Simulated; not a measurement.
Results of a calculation; reference values are marked as such.
Ionisation of the thorium ion Th2+, [Rn] 5f1 6d1, to Th3+, [Rn] 5f1, under several functionals. Non-relativistic Kohn-Sham, spin-polarised, spherical densities, point nucleus; open shells are filled with parallel spins first (spin-orbit coupling, left out, can overturn this in heavy ions); a radial shooting solver on a logarithmic mesh with Libxc functionals.

functional                                        E(Th2+) (hartree)  Exc (hartree)  IE (eV)  -e(HOMO) (eV)  <r> HOMO (bohr)  IE error (eV)
exchange-only B88                                       -24359.3049      -415.6758   17.953         14.154            2.789         -0.367
LDA (Slater exchange, VWN5 correlation)                 -24353.4314      -409.7684   18.982         15.094            2.732         +0.662
exchange-only r2SCAN                                    -24358.2074      -414.5919   17.535         13.879            2.751         -0.785
exchange-only LDA                                       -24344.0475      -400.3020   17.859         14.072            2.790         -0.461
PW91                                                    -24365.1646      -421.5915   18.915         15.023            2.736         +0.595
MS2 meta-GGA                                            -24361.8521      -418.2559   18.724         14.910            2.717         +0.404
Wu-Cohen GGA                                            -24362.1352      -418.5391   18.841         14.970            2.723         +0.521
LDA (Slater exchange, Perdew-Zunger correlation)        -24353.4053      -409.7421   18.968         15.073            2.733         +0.648

NIST Atomic Spectra Database: 18.32 eV (semi-empirical). Closest: exchange-only B88. The Delta-SCF values span 1.45 eV, the total energies 21.12 hartree. The highest occupied level is 6d. Relativity is left out here, which matters for elements this heavy. Open shells are spherical and high-spin; term and fine-structure splittings are not resolved.

Timing: 16 timed runs behind this took 0.19 to 0.26 s of wall time each (median 0.23 s), on one thread (processor not recorded).
